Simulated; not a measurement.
Values are calculated unless marked as measured or tabulated.
Species: Th2+. Configuration: [Xe] 4f14 5d10 5f1 6s1 6p6 6d1 7s1 (not the ground configuration).

Code: a radial shooting solver on a logarithmic mesh with Libxc functionals. Model: Dirac Kohn-Sham, LDA (Slater exchange, Perdew-Wang correlation), spin-unpolarised, spherical densities, point nucleus; open shells are shared between the two j in proportion to 2j + 1.

Energy parts (eV):
| part | energy |
|---|---|
| total | -721667.02 |
| kinetic | 875074.65 |
| electron-nucleus | -1853514.14 |
| Hartree | 268895.55 |
| exchange-correlation | -12123.08 |

Orbitals (lengths in bohr, moments of r in powers of bohr; <r^-3> diverges for s and p1/2):
[
 {"orbital": "1s1/2", "occ.": "2", "eigenvalue (eV)": "-109750.3", "<r>": "0.01409", "<r^-3>": "-", "small-component weight": "1.21e-01"},
 {"orbital": "2s1/2", "occ.": "2", "eigenvalue (eV)": "-20341.90", "<r>": "0.05845", "<r^-3>": "-", "small-component weight": "2.84e-02"},
 {"orbital": "2p1/2", "occ.": "2", "eigenvalue (eV)": "-19602.87", "<r>": "0.04747", "<r^-3>": "-", "small-component weight": "2.85e-02"},
 {"orbital": "2p3/2", "occ.": "4", "eigenvalue (eV)": "-16171.46", "<r>": "0.05743", "<r^-3>": "32600", "small-component weight": "2.43e-02"},
 {"orbital": "3s1/2", "occ.": "2", "eigenvalue (eV)": "-5107.258", "<r>": "0.1521", "<r^-3>": "-", "small-component weight": "9.71e-03"},
 {"orbital": "3p1/2", "occ.": "2", "eigenvalue (eV)": "-4771.688", "<r>": "0.1431", "<r^-3>": "-", "small-component weight": "9.67e-03"},
 {"orbital": "3p3/2", "occ.": "4", "eigenvalue (eV)": "-3985.845", "<r>": "0.1611", "<r^-3>": "8005", "small-component weight": "8.43e-03"},
 {"orbital": "3d3/2", "occ.": "4", "eigenvalue (eV)": "-3449.753", "<r>": "0.1390", "<r^-3>": "1422", "small-component weight": "8.33e-03"},
 {"orbital": "3d5/2", "occ.": "6", "eigenvalue (eV)": "-3288.459", "<r>": "0.1444", "<r^-3>": "1108", "small-component weight": "8.01e-03"},
 {"orbital": "4s1/2", "occ.": "2", "eigenvalue (eV)": "-1293.604", "<r>": "0.3317", "<r^-3>": "-", "small-component weight": "3.49e-03"},
 {"orbital": "4p1/2", "occ.": "2", "eigenvalue (eV)": "-1143.670", "<r>": "0.3304", "<r^-3>": "-", "small-component weight": "3.39e-03"},
 {"orbital": "4p3/2", "occ.": "4", "eigenvalue (eV)": "-940.8797", "<r>": "0.3667", "<r^-3>": "2084", "small-component weight": "2.91e-03"},
 {"orbital": "4d3/2", "occ.": "4", "eigenvalue (eV)": "-700.6784", "<r>": "0.3645", "<r^-3>": "345.3", "small-component weight": "2.71e-03"},
 {"orbital": "4d5/2", "occ.": "6", "eigenvalue (eV)": "-663.1833", "<r>": "0.3755", "<r^-3>": "262.0", "small-component weight": "2.59e-03"},
 {"orbital": "4f5/2", "occ.": "6", "eigenvalue (eV)": "-347.7509", "<r>": "0.3677", "<r^-3>": "63.50", "small-component weight": "2.25e-03"},
 {"orbital": "4f7/2", "occ.": "8", "eigenvalue (eV)": "-338.1912", "<r>": "0.3732", "<r^-3>": "59.59", "small-component weight": "2.20e-03"},
 {"orbital": "5s1/2", "occ.": "2", "eigenvalue (eV)": "-296.2612", "<r>": "0.6977", "<r^-3>": "-", "small-component weight": "1.10e-03"},
 {"orbital": "5p1/2", "occ.": "2", "eigenvalue (eV)": "-239.0975", "<r>": "0.7284", "<r^-3>": "-", "small-component weight": "1.00e-03"},
 {"orbital": "5p3/2", "occ.": "4", "eigenvalue (eV)": "-192.3532", "<r>": "0.8083", "<r^-3>": "478.2", "small-component weight": "8.43e-04"},
 {"orbital": "5d3/2", "occ.": "4", "eigenvalue (eV)": "-108.9211", "<r>": "0.9147", "<r^-3>": "64.21", "small-component weight": "6.56e-04"},
 {"orbital": "5d5/2", "occ.": "6", "eigenvalue (eV)": "-102.0702", "<r>": "0.9435", "<r^-3>": "48.06", "small-component weight": "6.21e-04"},
 {"orbital": "5f5/2", "occ.": "0.428571", "eigenvalue (eV)": "-18.5917", "<r>": "1.523", "<r^-3>": "4.775", "small-component weight": "2.59e-04"},
 {"orbital": "5f7/2", "occ.": "0.571429", "eigenvalue (eV)": "-17.9142", "<r>": "1.559", "<r^-3>": "4.380", "small-component weight": "2.48e-04"},
 {"orbital": "6s1/2", "occ.": "1", "eigenvalue (eV)": "-60.4870", "<r>": "1.531", "<r^-3>": "-", "small-component weight": "2.71e-04"},
 {"orbital": "6p1/2", "occ.": "2", "eigenvalue (eV)": "-43.8813", "<r>": "1.704", "<r^-3>": "-", "small-component weight": "2.19e-04"},
 {"orbital": "6p3/2", "occ.": "4", "eigenvalue (eV)": "-35.7759", "<r>": "1.916", "<r^-3>": "81.11", "small-component weight": "1.75e-04"},
 {"orbital": "6d3/2", "occ.": "0.4", "eigenvalue (eV)": "-16.6517", "<r>": "2.653", "<r^-3>": "6.791", "small-component weight": "9.01e-05"},
 {"orbital": "6d5/2", "occ.": "0.6", "eigenvalue (eV)": "-15.9354", "<r>": "2.745", "<r^-3>": "5.021", "small-component weight": "8.42e-05"},
 {"orbital": "6f5/2", "occ.": "0", "eigenvalue (eV)": "-4.9600", "<r>": "5.953", "<r^-3>": "0.2905", "small-component weight": "2.16e-05"},
 {"orbital": "6f7/2", "occ.": "0", "eigenvalue (eV)": "-4.9179", "<r>": "6.009", "<r^-3>": "0.2813", "small-component weight": "2.16e-05"},
 {"orbital": "7s1/2", "occ.": "1", "eigenvalue (eV)": "-16.1156", "<r>": "3.494", "<r^-3>": "-", "small-component weight": "5.73e-05"},
 {"orbital": "7p1/2", "occ.": "0", "eigenvalue (eV)": "-12.1211", "<r>": "4.050", "<r^-3>": "-", "small-component weight": "4.36e-05"},
 {"orbital": "7p3/2", "occ.": "0", "eigenvalue (eV)": "-10.7126", "<r>": "4.451", "<r^-3>": "14.71", "small-component weight": "3.75e-05"},
 {"orbital": "7d3/2", "occ.": "0", "eigenvalue (eV)": "-6.0553", "<r>": "6.215", "<r^-3>": "1.479", "small-component weight": "2.29e-05"},
 {"orbital": "7d5/2", "occ.": "0", "eigenvalue (eV)": "-5.8962", "<r>": "6.359", "<r^-3>": "1.136", "small-component weight": "2.21e-05"}
]

The highest occupied level is 6d5/2 at -15.935 eV. Summed over all electrons, <r^2> = 70.89 bohr^2, which gives a Langevin (diamagnetic) susceptibility term of -56.1 x 10^-6 cm^3/mol. The density falls to 0.001 e/bohr^3 at r = 4.60 bohr.

Cost: the calculation behind this took 0.36 s of wall time on one thread (processor not recorded).
